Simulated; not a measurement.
Relaxation of CH9FOSi3 (15 atoms, charge 0, multiplicity 1), to a largest force component of 0.02 eV/Å in at most 50 steps.

Level of theory: UKS PBE-D4/STO-3G.

```xyz
15
Properties=species:S:1:pos:R:3:forces:R:3
F -1.934 -1.014 -1.419 -5.06 0.30 -0.81
Si -0.415 -1.239 -1.222 4.73 0.27 1.43
C 0.220 0.179 -0.147 2.59 0.22 -7.36
Si 2.196 -0.188 -0.227 -3.21 0.52 0.82
O -0.250 0.299 1.201 0.80 -1.64 2.23
Si -1.661 1.167 1.507 -2.48 0.79 -0.10
H -0.217 -2.561 -0.569 -0.24 -0.36 -0.43
H 0.257 -1.228 -2.574 -0.18 -0.07 0.93
H 0.586 -0.011 1.630 0.15 -0.01 3.16
H 2.877 0.847 0.543 0.51 -0.21 0.09
H 2.437 -1.522 0.392 0.56 0.43 -0.10
H 2.625 -0.153 -1.612 0.15 -0.10 0.03
H -2.868 0.315 1.170 1.07 0.47 0.29
H -1.700 2.375 0.671 0.27 -0.28 0.20
H -1.708 1.528 2.941 0.33 -0.33 -0.38
```

Q: Where does it end, and by what steps?

A: It converged. The force dipped under the threshold on the way, but the program's further checks kept it going. Limits of this set-up: minimal basis. After 24 steps the energy has fallen by 5.654 eV; H9 moved furthest, 1.81 Å. Parted: O5–Si6. Joined: C3–Si6.

| step | energy less start (eV) | largest force component (eV/Å) | accepted |
| --- | --- | --- | --- |
| 0 | 0.0000 | 7.364 | yes |
| 1 | -1.4534 | 2.942 | yes |
| 2 | -1.9266 | 1.245 | yes |
| 3 | -2.1369 | 0.662 | yes |
| 4 | -2.2805 | 0.513 | yes |
| 5 | -2.4449 | 1.002 | yes |
| 6 | -2.7150 | 1.512 | yes |
| 7 | -3.1254 | 1.744 | yes |
| 8 | -3.7091 | 1.356 | yes |
| 9 | -4.2604 | 1.690 | yes |
| 10 | -4.7956 | 1.654 | yes |
| 11 | -5.1629 | 1.834 | yes |
| 12 | -5.3383 | 1.081 | yes |
| 13 | -5.3521 | 1.478 | yes |
| 14 | -5.5136 | 1.075 | yes |
| 15 | -5.5912 | 0.384 | yes |
| 16 | -5.6201 | 0.413 | yes |
| 17 | -5.6464 | 0.067 | yes |
| 18 | -5.6509 | 0.017 | yes |
| 19 | -5.6466 | 0.266 | no |
| 20 | -5.6527 | 0.041 | yes |
| 21 | -5.6531 | 0.082 | yes |
| 22 | -5.6536 | 0.046 | yes |
| 23 | -5.6539 | 0.003 | yes |
| 24 | -5.6540 | 0.005 | yes |

```xyz
15
Properties=species:S:1:pos:R:3
F -2.272 -1.448 -1.034
Si -0.623 -1.311 -0.985
C -0.036 -0.246 0.506
Si 1.801 0.244 0.244
O -0.238 -0.950 1.819
Si -1.101 1.333 0.636
H -0.028 -2.646 -0.850
H -0.146 -0.718 -2.239
H 0.346 -1.804 1.690
H 2.273 1.099 1.323
H 2.621 -0.960 0.221
H 1.977 0.946 -1.020
H -2.498 0.997 0.865
H -0.999 2.075 -0.612
H -0.634 2.183 1.721
```

Run time: 120 s on 1 thread of Intel(R) Xeon(R) Platinum 8488C (Sapphire Rapids), on a shared host, peak memory 0.21 GiB.
